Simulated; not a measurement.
trans-[FeCl2(acac)2]- (C₁₀H₁₄Cl₂FeO₄⁻). Charge -1, multiplicity 2. Geometry PBE-D4/def2-SVP; atoms count from 1.

Cartesian coordinates in Å:
```
Fe 0.001 -0.005 -0.002
Cl -0.352 2.182 0.578
Cl 0.353 -2.192 -0.580
O -1.004 -0.573 1.522
C -0.487 -0.811 2.661
C -1.477 -1.275 3.714
C 0.880 -0.687 2.996
C 1.883 -0.276 2.087
C 3.325 -0.189 2.552
O 1.704 0.038 0.866
H -1.009 -1.416 4.707
H -2.300 -0.535 3.795
H -1.936 -2.232 3.389
H 1.184 -0.927 4.025
H 3.441 -0.418 3.629
H 3.716 0.829 2.347
H 3.944 -0.895 1.960
O 1.006 0.564 -1.524
C 0.488 0.809 -2.662
C 1.476 1.279 -3.713
C -0.881 0.687 -2.996
C -1.882 0.273 -2.088
C -3.325 0.190 -2.551
O -1.702 -0.047 -0.869
H 1.010 1.413 -4.708
H 1.925 2.241 -3.389
H 2.307 0.547 -3.790
H -1.185 0.932 -4.023
H -3.441 0.413 -3.629
H -3.939 0.904 -1.963
H -3.721 -0.824 -2.339
```

Single mean-field runs in def2-TZVP are fitted with def2-universal-jkfit. The charge -1 doublet is spin-contaminated (final ⟨S²⟩ up to 0.90, 0.75 for a pure state). The name describes the sextet; other states may take another shape. At PBE0-D4/def2-TZVP a sextet of charge -1 lies 0.87 eV below the doublet, each at its own geometry.

**Question.** Estimate the Mulliken populations of the heavy atoms from the PBE0/def2-TZVP orbitals of the program.

**Answer.** 
```json
{"atom": "Fe1", "charge (e)": "0.37", "spin (α − β)": "1.12", "d electrons": "6.38"}
{"atom": "Cl2", "charge (e)": "-0.53", "spin (α − β)": "-0.03", "d electrons": "–"}
{"atom": "Cl3", "charge (e)": "-0.53", "spin (α − β)": "-0.03", "d electrons": "–"}
{"atom": "O4", "charge (e)": "-0.27", "spin (α − β)": "-0.02", "d electrons": "–"}
{"atom": "C5", "charge (e)": "0.44", "spin (α − β)": "0.00", "d electrons": "–"}
{"atom": "C6", "charge (e)": "-0.40", "spin (α − β)": "0.00", "d electrons": "–"}
{"atom": "C7", "charge (e)": "-0.51", "spin (α − β)": "0.01", "d electrons": "–"}
{"atom": "C8", "charge (e)": "0.44", "spin (α − β)": "0.00", "d electrons": "–"}
{"atom": "C9", "charge (e)": "-0.40", "spin (α − β)": "0.00", "d electrons": "–"}
{"atom": "O10", "charge (e)": "-0.27", "spin (α − β)": "-0.02", "d electrons": "–"}
{"atom": "O18", "charge (e)": "-0.27", "spin (α − β)": "-0.02", "d electrons": "–"}
{"atom": "C19", "charge (e)": "0.44", "spin (α − β)": "0.00", "d electrons": "–"}
{"atom": "C20", "charge (e)": "-0.40", "spin (α − β)": "0.00", "d electrons": "–"}
{"atom": "C21", "charge (e)": "-0.51", "spin (α − β)": "0.01", "d electrons": "–"}
{"atom": "C22", "charge (e)": "0.44", "spin (α − β)": "0.00", "d electrons": "–"}
{"atom": "C23", "charge (e)": "-0.40", "spin (α − β)": "0.00", "d electrons": "–"}
{"atom": "O24", "charge (e)": "-0.27", "spin (α − β)": "-0.02", "d electrons": "–"}
```
Mulliken values depend strongly on the basis.

**Question.** Where does the spin sit?

**Answer.** Summed by element: Fe 1.12, Cl -0.05, O -0.07, C 0.01, H -0.01, of 1 unpaired in all. Largest on single atoms: Fe1 1.12, Cl2 -0.03, Cl3 -0.03.

**Question.** And the Mayer bond orders between heavy atoms (over 0.3)?

**Answer.** Fe1–Cl2 0.77 (2.29 Å); Fe1–Cl3 0.77 (2.29 Å); Fe1–O4 0.60 (1.91 Å); Fe1–O10 0.60 (1.91 Å); Fe1–O18 0.60 (1.91 Å); Fe1–O24 0.60 (1.91 Å); O4–C5 1.50 (1.27 Å); C5–C6 0.95 (1.52 Å); C5–C7 1.36 (1.41 Å); C7–C8 1.36 (1.41 Å); C8–C9 0.95 (1.52 Å); C8–O10 1.50 (1.27 Å); O18–C19 1.50 (1.27 Å); C19–C20 0.95 (1.52 Å); C19–C21 1.36 (1.41 Å); C21–C22 1.36 (1.41 Å); C22–C23 0.95 (1.52 Å); C22–O24 1.50 (1.27 Å).
